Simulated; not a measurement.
Reactions of C2H8AlFSi (`[CH3][Al]([F])[CH2][SiH3]`).

Program: an electronic-structure code. Geometries: PBE0-D4/def2-TZVP. ΔE: electronic, gas phase. CBS: MP2 limit from def2 TZ/QZ plus the TZ coupled-cluster correction, frozen cores. This one scheme is used for every species. Functionals use def2-TZVPP. def2 core potentials past Kr. For As, Ga, Ge, I, Mg outer-core shells are correlated without core-valence functions, which leaves a few kJ/mol of doubt a bond. Scalar relativity is left out up to krypton. One conformer a species, not always the lowest.

```
                                                                                                            reaction  B2PLYP (kcal/mol)
                                                  `[CH3][Al]([F])[CH2][SiH3]` + HI → `[CH3][Al]([F])[I]` + `C[SiH3]`              -34.5
                         `[CH3][Al]([F])[CH2][SiH3]` + `[NH2][GeH2][OH]` → `C[NH][GeH2][OH]` + `[F][AlH][CH2][SiH3]`               19.3
              `[CH3][Al]([F])[CH2][SiH3]` + `[OH][Ga]([OH])[OH]` → `[OH][Ga]([OH])[O][SiH3]` + `[CH3][Al]([CH3])[F]`              -22.6
`[CH3][Al]([F])[CH2][SiH3]` + `[OH][Mg][N]([SiH3])[SiH3]` → `[SiH3][O][Mg][N]([SiH3])[SiH3]` + `[CH3][Al]([CH3])[F]`              -27.8
                           `[CH3][Al]([F])[CH2][SiH3]` + `N1[SiH2][AsH]1` → `C[As]1N[SiH2]1` + `[F][AlH][CH2][SiH3]`                7.7
              `[CH3][Al]([F])[CH2][SiH3]` + `[OH][GeH]([F])[SH]` → `[OH][GeH]([F])[S][SiH3]` + `[CH3][Al]([CH3])[F]`              -12.2
                                           `[CH3][Al]([F])[CH2][SiH3]` + `C=S` → `[SiH3]C=S` + `[CH3][Al]([CH3])[F]`                2.4
                                          `[CH3][Al]([F])[CH2][SiH3]` + silanol → disiloxane + `[CH3][Al]([CH3])[F]`              -23.8
                           `[CH3][Al]([F])[CH2][SiH3]` + `OC(F)[SiH3]` → `FC([SiH3])O[SiH3]` + `[CH3][Al]([CH3])[F]`              -18.4
```

Give the CCSD(T)/CBS values in the same order. (An estimate is asked.)

Computed: -34.6, 19.6, -21.2, -27.3, 7.7, -12.6, 3.1, -22.4, -17.1 kcal/mol.

Largest T1 diagnostic: 0.016, for `C=S`.

Wall times of runs on species here (2 to 15 atoms): PBE0-D4/def2-TZVPP single point (22 runs), 0.35 to 6.5 s each on 2 to 4 threads, plus one NVIDIA H100 GPU for one of the runs; PBE0-D4/def2-TZVP vibrational analysis (17 runs), 3.6 s to 2.7 min each on 2 to 4 threads, plus one NVIDIA H100 GPU for one of the runs. They ran on various AMD EPYC, Arm Neoverse and Intel Xeon processors (where recorded). Some hosts and some GPUs were shared, and the program was a development build.
